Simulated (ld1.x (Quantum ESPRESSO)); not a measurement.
# Cm PAW: all-electron and pseudo phase curves

ld1.x (Quantum ESPRESSO) 7.5 input, shortened:

```
&input
   title='Cm', zed=96., rel=1, dft='PBE', iswitch=3,
   config='[Rn] 5f7 6d1 7s2 7p0'
 /
 &inputp
   pseudotype=3, lpaw=.true., tm=.true., lloc=-2, rcloc=2.05,
   nlcc=.true., new_core_ps=.true., rcore=1.15,
   which_augfun='BESSEL', rmatch_augfun=0.95
 /
8
6S  1  0   2.00   0.00  1.75  2.25  0.0
7S  2  0   2.00   0.00  1.75  2.25  0.0
6P  2  1   6.00   0.00  2.95  3.20  0.0
7P  3  1   0.00   0.00  2.95  3.20  0.0
6D  3  2   1.00   0.00  3.80  4.10  0.0
6D  3  2   0.00   0.20  3.80  4.10  0.0
5F  4  3   7.00   0.00  1.30  1.70  0.0
5F  4  3   0.00   0.95  1.30  1.70  0.0
 &test
   configts(1)='5f7 6s2 6p6 6d1 7s2 7p0'
 /
```

The phase is arctan(r·u′/u) with u = r·R(r), unwrapped; energies in Ry, scanned from -6 to 5 Ry. A pole is an energy at which the radial function vanishes at the test radius. The pseudo phase is shifted by a multiple of π to meet the all-electron one at the reference energy, and phase errors are pseudo minus all-electron; the curves can meet again beyond the range given. Levels narrower than the energy grid can be missing from the lists of poles.

| channel | radius (bohr) | reference energy (Ry) | poles, all-electron | poles, pseudo | unbroken range about the reference energy with phases within 0.05 rad | phase error 1 Ry above the reference energy (rad) |
| --- | --- | --- | --- | --- | --- | --- |
| s | 4.45 | -0.33 | 0.09, 3.01 | 0.09, 2.82 | -4.1 to 1.2 | -0.002 |
| d | 4.45 | -0.15 | 0.03, 2.20 | 0.02 | below 0.5 | +0.567 |
| f | 4.45 | -0.50 | -0.49, 1.58, 4.28 | -0.49, 1.58, 4.29 | the whole range | +0.000 |

The ghost test of this file was not conclusive. Its overlap operator is not positive definite in a basis up to 400 Ry (lowest eigenvalue s -0.15, p -0.19, d -0.07), so the file is unfit for use: the generalised eigenproblem breaks down once the basis is large enough, and its test numbers describe a broken file.

Phases in the f channel:

```
E (Ry)  all-electron  pseudo
 -6.00         1.481   1.481
 -5.74         1.479   1.479
 -5.48         1.477   1.477
 -5.22         1.475   1.475
 -4.96         1.472   1.472
 -4.70         1.470   1.470
 -4.44         1.467   1.467
 -4.18         1.464   1.464
 -3.92         1.461   1.461
 -3.66         1.458   1.458
 -3.40         1.454   1.454
 -3.14         1.449   1.449
 -2.88         1.444   1.444
 -2.62         1.439   1.439
 -2.36         1.433   1.433
 -2.10         1.425   1.425
 -1.84         1.417   1.417
 -1.58         1.406   1.406
 -1.32         1.394   1.394
 -1.06         1.377   1.377
 -0.80         1.355   1.355
 -0.54         1.285   1.285
 -0.28        -1.840  -1.840
 -0.02        -1.910  -1.910
  0.24        -2.045  -2.045
  0.50        -2.440  -2.440
  0.76        -3.741  -3.741
  1.02        -4.410  -4.410
  1.28        -4.605  -4.605
  1.54        -4.702  -4.702
  1.80        -4.773  -4.773
  2.06        -4.848  -4.848
  2.32        -4.966  -4.965
  2.58        -5.296  -5.295
  2.84        -6.849  -6.843
  3.10        -7.533  -7.532
  3.36        -7.692  -7.691
  3.62        -7.763  -7.762
  3.88        -7.807  -7.806
  4.14        -7.839  -7.838
  4.40        -7.867  -7.866
  4.66        -7.893  -7.892
  4.92        -7.922  -7.921
```

The run behind this took 4.9 s of wall time on one thread (processor not recorded).
